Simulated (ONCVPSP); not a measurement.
Building the ONCV potential for Er (Z = 68) (PW91, fully relativistic).

Er, optimised norm-conserving Vanderbilt (ONCV), made with ONCVPSP 4.0.1 (PW91, fully relativistic). Core [Kr] 4d10, reference 4f12 5s2 5p6 6s2. Waves: 5s+6s: rc 1.70 bohr, ncon 4, nbas 8, qcut 8.6 1/bohr, 3 projectors, debl 0.9 Ha; 5p: rc 1.60 bohr, ncon 4, nbas 9, qcut 5.3 1/bohr, 2 projectors, debl 2.4 Ha; d scattering state at 0.37 Ha: rc 1.85 bohr, ncon 4, nbas 8, qcut 6 1/bohr, 2 projectors, debl 0.7 Ha; 4f: rc 1.15 bohr, ncon 4, nbas 9, qcut 17.3 1/bohr, 2 projectors, debl 1.2 Ha. Local part: polynomial inside 1.10 bohr (lpopt 3, dvloc0 2 Ha). Core correction: none.

Open shells are filled in proportion to 2j + 1.

All-electron outer shells of the reference configuration (PW91, scalar-relativistic, ld1.x):

| shell | level (eV) | outermost node (bohr) | outermost maximum (bohr) |
| --- | --- | --- | --- |
| 5s | -51.92 | 0.60 | 1.11 |
| 5p | -26.43 | 0.65 | 1.28 |
| 6s | -3.87 | 1.52 | 3.38 |
| 4f | -3.19 | – | 0.51 |

Question: Is a potential produced?

Answer: No. ONCVPSP 4.0.1 stopped with "ERROR pspot: first pseudo wave function has node, program will stop": the optimised pseudo-wave of the first projector has a node, so the radial equation cannot be inverted for a potential. It happened in the s channel.

Run time: the ONCVPSP run behind this lasted 0.3 s of wall time on one thread (processor not recorded).
